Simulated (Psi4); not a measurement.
Intended: OSe, triplet, at a GFN2-xTB geometry, CAM-B3LYP/def2-SVP run with Psi4.

The Psi4 input:
```
memory 2 GB

molecule {
0 3
  O    -0.00000000   -0.00000000   -1.29850896
  Se    0.00000000    0.00000000    0.30553152
}

set basis def2-svp
set reference uks
set maxiter 2

energy('cam-b3lyp')
print_variables()
```

It wrote (shortened):

```
     A2         4       4
     B1        10      10
     B2        10      10
   -------------------------
    Total      46      46
   -------------------------

  ==> Iterations <==

                           Total Energy        Delta E     RMS |[F,P]|

   @DF-UKS iter SAD: -2473.66372236640336   -2.47366e+03   0.00000e+00
   @DF-UKS iter   1: -2475.96921261247689   -2.30549e+00   6.60942e-02 ADIIS/DIIS
   @DF-UKS iter   2: -2476.15209998395449   -1.82887e-01   5.75749e-02 ADIIS/DIIS

PsiException: Could not converge SCF iterations in 2 iterations.

  Failed to converge.

Traceback (most recent call last):
  File "psi4", line 375, in <module>
  File "<string>", line 24, in <module>
  File "site-packages/psi4/driver/driver.py", line 533, in energy
  File "site-packages/psi4/driver/procrouting/proc.py", line 2760, in run_scf
  File "site-packages/psi4/driver/procrouting/proc.py", line 2047, in scf_helper
  File "site-packages/psi4/driver/procrouting/scf_proc/scf_iterator.py", line 93, in scf_compute_energy
  File "site-packages/psi4/driver/procrouting/scf_proc/scf_iterator.py", line 86, in scf_compute_energy
  File "site-packages/psi4/driver/procrouting/scf_proc/scf_iterator.py", line 609, in scf_iterate

psi4.driver.p4util.exceptions.SCFConvergenceError: Could not converge SCF iterations in 2 iterations.

Printing out the relevant lines from the Psithon --> Python processed input file:
    """)
    core.IO.set_default_namespace("")
    core.set_global_option("BASIS", "def2-svp")
    core.set_global_option("REFERENCE", "uks")
    core.set_global_option("MAXITER", 2)
--> energy('cam-b3lyp')
    print_variables()

!-----------------------------------------------------!
!                                                     !
!  Could not converge SCF iterations in 2 iterations. !
!                                                     !
!-----------------------------------------------------!
```

Question: Diagnose this run.

Answer: maxiter is too small. The run doesn't converge: `Could not converge SCF iterations in 2 iterations.`. Mend: leave the default.
```diff
 set reference uks
-set maxiter 2
```
The mended run converges to -2476.45689 Eh.
